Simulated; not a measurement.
Reactions of `O[SiH](O)C[SiH](F)F`.

Isolated molecules relaxed with PBE0-D4/def2-TZVP; ΔE leaves out vibrations. CCSD(T)/CBS is the MP2 limit (def2-TZVPP, def2-QZVPP) plus CCSD(T) − MP2 in def2-TZVPP, frozen cores. This one scheme is used for every species. Functionals use def2-TZVPP. Open shells (•) are unrestricted, without spin–orbit coupling. For Ge outer-core shells are correlated without core-valence functions, which leaves a few kJ/mol of doubt a bond. Scalar relativity is left out up to krypton. Each species was taken in one conformer, which may not be the lowest.

| reaction | PBE-D4 (kJ/mol) | HF/CBS(def2) (kJ/mol) | ωB97M-V (kJ/mol) | PBE0-D4 (kJ/mol) | CCSD(T)/CBS(def2) (kJ/mol) |
| --- | --- | --- | --- | --- | --- |
| `O[SiH](O)C[SiH](F)F` → `C[SiH](F)F` + `O[Si]O` | 139 | 135 | 141 | 156 | 149 |
| `O[SiH](O)C[SiH](F)F` → `O[SiH2]C[Si](O)(F)F` | -9 | -14 | -10 | -11 | -10 |
| `O[SiH](O)C[SiH](F)F` + H–F → `FC[SiH](F)F` + `O[SiH2]O` | 141 | 111 | 144 | 147 | 152 |
| `O[SiH](O)C[SiH](F)F` + `O[SiH2]F` → `F[SiH2]O[SiH](F)F` + `C[SiH](O)O` | -98 | -149 | -110 | -105 | -116 |
| `O[SiH](O)C[SiH](F)F` → `OC[SiH](F)F` + `O[SiH]` | 420 | 427 | 435 | 442 | 443 |
| `O[SiH](O)C[SiH](F)F` + `[OH][GeH3]` → `F[SiH](F)[O][GeH3]` + `C[SiH](O)O` | -105 | -153 | -118 | -112 | -122 |
| `O[SiH](O)C[SiH](F)F` → `[CH2][SiH](O)O`• + `F[SiH]F`• | 414 | 305 | 439 | 418 | 434 |
| `O[SiH](O)C[SiH](F)F` + `O[SiH2]O` → `O[SiH](O)[SiH](F)F` + `C[SiH](O)O` | 39 | 49 | 59 | 45 | 53 |
| `O[SiH](O)C[SiH](F)F` → `O[Si@H](F)C[Si@H](O)F` | -11 | -12 | -11 | -11 | -11 |
| `O[SiH](O)C[SiH](F)F` + H₂ → `O[SiH](O)C[SiH2]F` + H–F | 130 | 134 | 138 | 128 | 133 |

Largest T1 diagnostic: 0.016, for `O[SiH]`.

Wall-clock times of runs on species here (2 to 13 atoms): PBE0-D4/def2-TZVPP single point (20 runs), 0.05 to 16 s each on 2 to 4 threads, plus one NVIDIA H100 GPU for 4 of the runs; PBE0-D4/def2-TZVP vibrational analysis (13 runs), 0.15 s to 3.6 min each on 2 to 4 threads. They ran on various AMD EPYC, Arm Neoverse and Intel Xeon processors (where recorded). Some hosts and some GPUs were shared with other jobs. The program was a development build.
